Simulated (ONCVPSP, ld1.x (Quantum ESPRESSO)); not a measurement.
Pseudopotentials across the periodic table

Generated with ld1.x 7.5 (TM, RRKJ, ultrasoft, PAW), atompaw 4.2 or ONCVPSP 4.0.1. The cutoff is in Ry: for ld1.x and atompaw files where the sum of valence levels is converged to 10 mRy in a Bessel basis, for ONCV files where the hardest occupied wave has 1 mHa per electron of residual kinetic energy. The error is the largest all-electron minus pseudo excitation energy over each file’s own four to seven test configurations (ionisations up to +4, promotions, holes and added fractions of an electron), all of which were solved. The labels leave out finer settings (local radius, basis sizes, second energies), which also bear on the numbers. Spin-polarised tests are not counted. The rows are a selection from randomly drawn settings: files with unsolved tests, undetermined cutoffs or missed reference levels are left out.

A true bound ghost makes a file unfit for plane-wave use even where its test errors are small: the radial tests pick states by their node count and pass the ghost by.

| element | potential | cutoff (Ry) | largest error (meV) | bound ghosts |
| --- | --- | --- | --- | --- |
| F | ONCV, PBEsol, fully relativistic, rc 0.80/1.15/1.05 (spd), local smoothed, core correction no, reference 2s2 2p4, qcut 7.3/12.6/9.7, projectors 2/2/2 | 461 | +242 | none |
| Si | TM, PBE, scalar-relativistic, rc 1.75/1.80/1.40 (spd), local s, core correction no, reference 3s2 3p2 | 15 | +74 | none |
| Ni | ONCV, PBE, scalar-relativistic, rc 1.10/0.75/0.80 (spd), local smoothed, core correction no, reference 3s2 3p6 3d8 4s1, qcut 13.2/9.7/14.1, projectors 2/1/2 | 221 | +28 | none |
| Ni | ONCV, LDA (Perdew-Wang 92), scalar-relativistic, rc 1.20/1.00/1.30 (spd), local smoothed, core correction no, reference 3s2 3p6 3d8, qcut 8.5/14.7/10.4, projectors 1/2/2 | 111 | +1350 | none |
| Pm | ONCV, Wu-Cohen, scalar-relativistic, rc 2.55/2.30/3.60 (spd), local smoothed, core correction yes, reference 5s2 5p6 5d1 6s1.75 6p0.25, qcut 6.3/5.1/3.9, projectors 2/2/2 | 18 | -416 | none |
| Dy | ONCV, LDA (Perdew-Zunger), scalar-relativistic, rc 1.95/2.15/3.50 (spd), local smoothed, core correction yes, reference 5s2 5p6 5d1, qcut 7.6/7.6/5, projectors 3/2/2 | 35 | +38 | none |
| Ir | ONCV, PBEsol, scalar-relativistic, rc 1.65/1.75/2.50 (spd), local smoothed, core correction yes, reference 5s2 5p6 5d7 6s2, qcut 7.4/8.9/7.4, projectors 2/2/2 | 41 | -26 | none |
| Rn | ONCV, LDA (Perdew-Zunger), scalar-relativistic, rc 1.45/2.00/2.10 (spd), local smoothed, core correction no, reference 6s2 6p4, qcut 3.7/3.5/5.4, projectors 2/1/2 | 110 | +85 | s, d |

**Question.** Fill in the row for Br: ONCV, PBE, scalar-relativistic, rc 0.85/1.15/0.60 (spd), local smoothed, core correction no, reference 3s2 3p6 3d10 4s2 4p5, qcut 15.6/13.6/23.2, projectors 2/2/2.

**Answer.** cutoff 455 Ry, largest error -9.7 meV, bound ghosts: none.

Time and hardware: 9 timed runs behind this needed 2.2 to 5.6 s of wall time each (median 3.9 s), on one thread (processor not recorded).
